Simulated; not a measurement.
All-electron atom: Eu II in [Xe] 4f7 6s1. Method: Dirac Kohn-Sham, BLYP, spin-unpolarised, spherical densities, finite nucleus; open shells are shared between the two j in proportion to 2j + 1; Fermi nuclear charge, rms radius 5.1115 fm; computed with a radial shooting solver on a logarithmic mesh with Libxc functionals.

Unscreened Slater integrals over Kohn-Sham orbitals (hartree). Large and small components are both included.

| integral | value |
|---|---|
| F0(4f7/2,4f7/2) | 0.97442 |
| F2(4f7/2,4f7/2) | 0.44484 |
| F4(4f7/2,4f7/2) | 0.27577 |
| F6(4f7/2,4f7/2) | 0.19749 |
| F0(4f7/2,6s1/2) | 0.30360 |
| G3(4f7/2,6s1/2) | 0.013444 |
| F0(4f7/2,4f5/2) | 0.98291 |
| F2(4f7/2,4f5/2) | 0.44934 |
| F4(4f7/2,4f5/2) | 0.27867 |
| G2(4f7/2,4f5/2) | 0.44846 |
| G4(4f7/2,4f5/2) | 0.27816 |
| G6(4f7/2,4f5/2) | 0.19924 |
| F0(4f7/2,5p3/2) | 0.64157 |
| F2(4f7/2,5p3/2) | 0.22657 |
| G2(4f7/2,5p3/2) | 0.13014 |
| G4(4f7/2,5p3/2) | 0.097317 |
| F0(6s1/2,6s1/2) | 0.23453 |
| F0(6s1/2,4f5/2) | 0.30400 |
| G3(6s1/2,4f5/2) | 0.012942 |
| F0(6s1/2,5p3/2) | 0.29046 |
| G1(6s1/2,5p3/2) | 0.024753 |
| F0(4f5/2,4f5/2) | 0.99155 |
| F2(4f5/2,4f5/2) | 0.45398 |
| F4(4f5/2,4f5/2) | 0.28167 |
| F0(4f5/2,5p3/2) | 0.64427 |
| F2(4f5/2,5p3/2) | 0.22531 |
| G2(4f5/2,5p3/2) | 0.12744 |
| G4(4f5/2,5p3/2) | 0.095651 |
| F0(5p3/2,5p3/2) | 0.54293 |
| F2(5p3/2,5p3/2) | 0.29089 |

Cost: the run behind this needed 0.17 s (wall time) on one thread (processor not recorded).
